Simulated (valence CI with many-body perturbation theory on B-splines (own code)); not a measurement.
**Energy levels of No⁸¹⁺**

Calculated by relativistic CI+MBPT: three valence electrons over a frozen Dirac-Fock core [Ar], a basis of 9 s, 9 p, 10 d, 8 f, 5 g, 3 h, 1 i functions for each j, with the one-electron correlation potential Σ1 (screened to all orders), the two-electron term Σ2, the three-electron term Σ3, Breit, model QED; selected single and double excitations, second order for the rest (own B-spline code, finite nucleus).

No measured spectrum was set against this ion. As an estimate, large intervals hold to a few tenths of a per cent, small ones and those within an open d or f shell to about a per cent. The list stops below the first excitations out of the core. Only levels of the ground parity were solved; by the run's estimate the other parity begins above the list, which can be wrong where configurations are misplaced.

Levels 1 to 6 of 6, with energies above the lowest level, (3d3/2^3) J=3/2. "Leading %" is the weight of the configuration and term that name the level; weights of strongly mixed levels are sums over their largest components and can fall short. In the jj column 3d3/2^4 stands for four electrons in 3d with j = 3/2. Lifetimes count E1, E2, E3, M1 and M2 decay at the calculated energies, and are blank where another channel may lead or the interval is too uncertain; long ones can be off by a factor of two.

```json
{"No.": "1", "Configuration": "3d3", "Term": "2D", "J": "3/2", "E (cm⁻¹)": "0", "Leading %": "44", "Lifetime": "", "g": "0.752", "Leading jj": "3d3/2^3 (100 %)"}
{"No.": "2", "Configuration": "3d3", "Term": "4F", "J": "5/2", "E (cm⁻¹)": "2572700", "Leading %": "77", "Lifetime": "2.87 ns", "g": "1.048", "Leading jj": "3d3/2^2 3d5/2 (100 %)"}
{"No.": "3", "Configuration": "3d3", "Term": "4P", "J": "3/2", "E (cm⁻¹)": "2644700", "Leading %": "38", "Lifetime": "3.69 ns", "g": "1.129", "Leading jj": "3d3/2^2 3d5/2 (100 %)"}
{"No.": "4", "Configuration": "3d3", "Term": "2H", "J": "9/2", "E (cm⁻¹)": "2667400", "Leading %": "51", "Lifetime": "", "g": "1.003", "Leading jj": "3d3/2^2 3d5/2 (100 %)"}
{"No.": "5", "Configuration": "3d3", "Term": "2G", "J": "7/2", "E (cm⁻¹)": "2688200", "Leading %": "51", "Lifetime": "5.36 μs", "g": "1.011", "Leading jj": "3d3/2^2 3d5/2 (100 %)"}
{"No.": "6", "Configuration": "3d3", "Term": "4P", "J": "1/2", "E (cm⁻¹)": "2709200", "Leading %": "55", "Lifetime": "10.1 ns", "g": "1.740", "Leading jj": "3d3/2^2 3d5/2 (100 %)"}
```

The ionisation energy to 3d2 3F_2 of the next ion comes out as 11407 eV (NIST: 11410 ± 160 eV (theoretical)). All 6 levels together are meant to be complete up to 2897400 cm⁻¹.

Timing: the run behind this took 34 s (wall time) on one thread of Arm Neoverse V1. The host was shared with other jobs.
